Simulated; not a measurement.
Reactions of `FCC1(F)C=N1`.

Calculated with an electronic-structure code (gas phase, PBE0-D4/def2-TZVP geometries, no zero-point term in ΔE). CCSD(T)/CBS adds triple-zeta CCSD(T) − MP2 to the extrapolated MP2 energy (def2 sets, frozen cores). This one scheme is used for every species, atoms too. DFT in def2-TZVPP. Open shells (•) are unrestricted, without spin–orbit coupling. Spin–orbit coupling would lower the free atoms: a little for C, F. Bonds to Se are less sure, by a few kJ/mol each and by 10 to 20 or more in all where they break to atoms, as the def2 sets lack core-valence functions. Scalar relativity is left out up to krypton. Each species was taken in one conformer, which may not be the lowest.

```tsv
reaction	r2SCAN-D4 (kcal/mol)	B2PLYP (kcal/mol)	CCSD(T)/CBS(def2) (kcal/mol)
`FCC1(F)C=N1` → `N=C1[C@@H](F)[C@@H]1F`	9.2	10.2	11.5
`FCC1(F)C=N1` + H₂ → `CC1(F)C=N1` + H–F	-25.5	-27.0	-28.7
`FCC1(F)C=N1` → `FC1C=N1` + `[CH]F`	96.0	90.2	90.7
`FCC1(F)C=N1` → `NC=C=C(F)F`	-10.1	-8.1	-4.2
`FCC1(F)C=N1` + H₂Se → `FC1([SeH])C=N1` + `CF`	7.6	7.3	7.5
`FCC1(F)C=N1` → 3 C• + 2 F• + 3 H• + N•	889.4	877.3	883.1
`FCC1(F)C=N1` + `CB(O)O` → `CB(O)OCF` + `FC1C=N1`	4.0	4.1	4.9
`FCC1(F)C=N1` + H₂ → `FC1C=N1` + `CF`	-8.3	-10.7	-9.3
`FCC1(F)C=N1` + `C=C(O)S` → `C=C(O)SCF` + `FC1C=N1`	1.2	1.9	2.2
```

Largest T1 diagnostic: 0.018, for `[CH]F`.

Wall times of runs on species here (2 to 12 atoms): PBE0-D4/def2-TZVPP single point (15 runs), 0.05 to 3.4 s each on 2 to 4 threads; CCSD(T)/def2-TZVPP single point (15 runs), 0.1 s to 2.5 min each on 2 to 4 threads, plus one NVIDIA H100 GPU for one of the runs. They ran on various AMD EPYC, Arm Neoverse and Intel Xeon processors (where recorded). Some hosts and some GPUs were shared with other jobs. The program was a development build.
